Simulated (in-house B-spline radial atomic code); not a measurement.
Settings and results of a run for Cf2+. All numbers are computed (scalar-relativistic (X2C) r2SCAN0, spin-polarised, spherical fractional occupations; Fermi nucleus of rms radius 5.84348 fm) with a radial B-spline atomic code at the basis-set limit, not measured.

Command:
```bash
python run_scf.py task.json out
```
Settings (nuclear radius in fm, mass in u):
```
Z                98
configuration    [Rn] 5f10
hamiltonian      x2c
method           r2scan0
spin_polarised   True
nucleus          fermi
rms_radius       5.84348
atomic_mass      251.07959
speed_of_light   137.035999084
```

Output (hartree, bohr):
```
 radial grid: 80 intervals, B-splines of order 8, outer radius 60 bohr

 iter        energy (Eh)    residual
    1      -32954.229391    2.66e-01
    2      -32954.257543    3.84e-03
    3      -32954.257713    1.51e-03
    4      -32954.257753    9.41e-04
    5      -32954.257769    2.50e-04
    6      -32954.257769    2.76e-04
    7      -32954.257772    4.01e-05
    8      -32954.257772    1.26e-05
    9      -32954.257772    1.05e-06
   10      -32954.257772    9.65e-08

 total energy                    -32954.25777
 kinetic                           41887.6830
 electron-nucleus                 -86481.5717
 Hartree                           12186.4000
 exact exchange                     -134.4829
 exchange-correlation               -412.2862

 orbital      occ     eigenvalue          <r>       <r^2>       <1/r>       r_max
 1s up      1.000     -4967.8168    0.0114149 0.000190934     162.875      0.0061
 1s down    1.000     -4967.8169    0.0114149 0.000190934     162.875      0.0061
 2s up      1.000      -954.7363     0.050874  0.00314511     39.4191     0.04344
 2s down    1.000      -954.7362    0.0508738  0.00314509     39.4192     0.04344
 2p up      3.000      -782.4978    0.0484018  0.00289433     27.0277     0.03707
 2p down    3.000      -782.4975    0.0484016   0.0028943     27.0277     0.03707
 3s up      1.000      -247.5913     0.133473   0.0205675     13.7355      0.1243
 3s down    1.000      -247.5608     0.133465   0.0205653     13.7367      0.1243
 3p up      3.000      -200.0303     0.138572   0.0224206     10.5148      0.1278
 3p down    3.000      -199.9971     0.138563    0.022418     10.5157      0.1278
 3d up      5.000      -159.1907     0.127781   0.0190901     9.37282      0.1054
 3d down    5.000      -159.1616     0.127768   0.0190863      9.3737      0.1054
 4s up      1.000       -66.4224      0.28861   0.0941826      5.7401      0.2763
 4s down    1.000       -66.4076     0.288658   0.0942101     5.73818      0.2763
 4p up      3.000       -50.7370       0.3117    0.110505      4.6442      0.2965
 4p down    3.000       -50.7264     0.311731    0.110518     4.64305      0.2965
 4d up      5.000       -35.2434     0.324352    0.121069     4.10191      0.3006
 4d down    5.000       -35.2304     0.324341    0.121039     4.10128      0.3006
 5s up      1.000       -15.7373     0.593443    0.393714     2.52145      0.5668
 5s down    1.000       -15.6484     0.591923    0.391727     2.53102      0.5658
 5p up      3.000       -10.7272     0.666773    0.499015     2.07454      0.6288
 5p down    3.000       -10.6045     0.664798    0.496161     2.08308      0.6274
 4f up      7.000       -19.8871     0.315804    0.115992     3.73916      0.2583
 4f down    7.000       -19.8556     0.315855    0.115998     3.73801      0.2584
 5d up      5.000        -5.4836     0.776821    0.685575     1.71521      0.7059
 5d down    5.000        -5.3211     0.774813    0.682473     1.72176       0.704
 6s up      1.000        -2.7705      1.30949      1.9185     1.04184       1.195
 6s down    1.000        -2.6680       1.3239     1.96209     1.02665       1.201
 6p up      3.000        -1.5442       1.6203     2.95463    0.801559       1.433
 6p down    3.000        -1.4778      1.64779     3.05735    0.784638       1.447
 5f up      7.000        -0.7971      1.15508     1.63476     1.15626      0.8698
 5f down    3.000        -0.5728      1.22479      1.8914     1.11245      0.8761

 Slater integrals (Eh)
   F0(6p up,6p up)               0.555595
   F2(6p up,6p up)               0.302996
   F0(6p up,6p down)             0.551014
   F2(6p up,6p down)             0.300572
   F0(6p up,5f up)               0.627612
   F2(6p up,5f up)               0.275430
   G2(6p up,5f up)               0.181324
   G4(6p up,5f up)               0.133309
   F0(6p up,5f down)             0.616923
   F2(6p up,5f down)             0.273789
   F0(6p down,6p down)           0.546566
   F2(6p down,6p down)           0.298324
   F0(6p down,5f up)             0.620192
   F2(6p down,5f up)             0.270199
   F0(6p down,5f down)           0.609838
   F2(6p down,5f down)           0.268916
   G2(6p down,5f down)           0.184160
   G4(6p down,5f down)           0.133558
   F0(5f up,5f up)               0.791874
   F2(5f up,5f up)               0.389654
   F4(5f up,5f up)               0.253285
   F6(5f up,5f up)               0.185576
   F0(5f up,5f down)             0.771984
   F2(5f up,5f down)             0.376158
   (list cut)
```

Run time, properties included: 1.2 s on 1 thread of Arm Neoverse V1 (shared host).

Caution: exact exchange at fractional occupations of open shells leaves self-interaction of up to several eV.

One-electron X2C: radii and densities carry no picture-change correction, so inner-shell <1/r> comes out high (for 1s by about 2 % at Z = 33, 5 % at 54, 10 % at 75, 30 % at 118) and <r> low.
